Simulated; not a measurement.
Correlation energies from several functionals, in hartree. Species: Tc [Kr] 4d5 5s2; Ba [Xe] 6s2; Be [He] 2s2; Zn [Ar] 3d10 4s2; Pt25+ [Kr] 4d10 4f7. Calculated with a radial shooting solver on a logarithmic mesh with Libxc functionals: non-relativistic Kohn-Sham, LDA (Slater exchange, Perdew-Wang correlation), spin-polarised, spherical densities, point nucleus. Every spin shell is full or empty, so the densities are truly spherical. Functionals are evaluated on that one density, not self-consistently.

functional,Tc,Ba,Be,Zn,Pt25+
PW92,-3.9376,-5.3565,-0.22370,-2.6528,-6.1611
Wigner,-2.1833,-2.9701,-0.18347,-1.5848,-2.8469
PBE,-2.1452,-3.0077,-0.085081,-1.4005,-3.3632
PBEsol,-2.4441,-3.4023,-0.10417,-1.6076,-3.7850
P86,-2.4439,-3.4216,-0.093034,-1.5946,-3.8921
PW91,-2.3246,-3.2480,-0.093801,-1.5207,-3.6722
TPSS,-2.1473,-3.0102,-0.086618,-1.4048,-3.3655
SCAN,-2.1618,-3.0190,-0.083368,-1.4257,-3.3404

Time and hardware: 5 timed runs behind this took 0.13 to 0.35 s of wall time each (median 0.29 s), on one thread (processor not recorded).
